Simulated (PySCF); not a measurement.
C2H8OSi.
Geometry (PBE0-D3(BJ)/def2-SVP, Å), atoms numbered from 1 in this order:
```
atom  x, y, z in Å
O1     1.414    0.669    0.812
C2     1.066   -0.657    0.504
C3     0.005   -0.746   -0.586
Si4   -1.428    0.459   -0.296
H5     1.768    1.080    0.015
H6     1.957   -1.258    0.233
H7     0.670   -1.087    1.438
H8    -0.392   -1.774   -0.653
H9     0.442   -0.527   -1.578
H10   -2.570    0.087   -1.190
H11   -1.045    1.867   -0.618
H12   -1.890    0.386    1.123
```

The closed-shell ground state was solved at several levels (PySCF, density fitting, gas phase, non-relativistic).

```json
{"level": "PBE0/def2-SVPD", "basis functions": "151", "HOMO (eV)": "-8.11", "LUMO (eV)": "0.25", "gap (eV)": "8.36", "dipole (D)": "1.96"}
{"level": "PBE0/pcSseg-1", "basis functions": "115", "HOMO (eV)": "-8.01", "LUMO (eV)": "0.81", "gap (eV)": "8.82", "dipole (D)": "2.01"}
{"level": "PBE/def2-SVPD", "basis functions": "151", "HOMO (eV)": "-6.52", "LUMO (eV)": "-0.50", "gap (eV)": "6.02", "dipole (D)": "1.92"}
{"level": "BHandHLYP/def2-SVPD", "basis functions": "151", "HOMO (eV)": "-9.58", "LUMO (eV)": "0.80", "gap (eV)": "10.38", "dipole (D)": "2.00"}
{"level": "PBE/pcSseg-2", "basis functions": "263", "HOMO (eV)": "-6.48", "LUMO (eV)": "-0.56", "gap (eV)": "5.92", "dipole (D)": "1.93"}
{"level": "PBE0/6-31+G*", "basis functions": "92", "HOMO (eV)": "-8.02", "LUMO (eV)": "-0.03", "gap (eV)": "7.99", "dipole (D)": "2.14"}
{"level": "CAM-B3LYP/def2-SVPD", "basis functions": "151", "HOMO (eV)": "-9.57", "LUMO (eV)": "0.93", "gap (eV)": "10.50", "dipole (D)": "1.99"}
```

Question: Estimate the row for LC-wPBE/def2-SVPD, a basis of 151 functions; the other rows only guide the guess.

Answer: HOMO -10.90 eV, LUMO 2.03 eV, gap 12.93 eV, dipole 2.01 D.

Question: Over all these levels, which gives the widest orbital gap and which the narrowest?

Answer: LC-wPBE/def2-SVPD (range-separated hybrid) has the widest, 12.93 eV, and PBE/pcSseg-2 (GGA) the narrowest, 5.92 eV. Functional and basis both differ between the two, so the spread mixes both effects.

Question: How much does the basis alone move the frontier levels among the 3 PBE0 rows?

Answer: The HOMO by 0.10 eV and the LUMO by 0.84 eV. By rising basis size (HOMO, LUMO in eV): 6-31+G* -8.02, -0.03; pcSseg-1 -8.01, 0.81; def2-SVPD -8.11, 0.25.

Question: In the def2-SVPD basis, how does the gap go with the fixed share of exact exchange?

Answer: PBE (0 %) 6.02 eV; PBE0 (25 %) 8.36 eV; BHandHLYP (50 %) 10.38 eV. Each rise in the share widens the gap here.

Question: How far do the dipole and the HOMO energy spread over the levels?

Answer: The dipole runs from 1.92 to 2.14 D (mean 2.00 D) and the HOMO from -10.90 to -6.48 eV.

One conformer stands for the species.

Cost: 8 timed runs behind this (inputs of 12 atoms) needed 6.8 s to 1.9 min of wall time each (median 66 s), on one thread (processor not recorded). Among them: TDDFT PBE0/6-31+G*, 6.8 s; PBE0/pcSseg-1 NMR shielding, 7.4 s; TDDFT PBE/def2-SVPD, 54 s; TDDFT PBE0/def2-SVPD, 78 s; TDDFT CAM-B3LYP/def2-SVPD, 94 s; TDDFT LC-wPBE/def2-SVPD, 1.9 min. Each time covers all that its run computed.
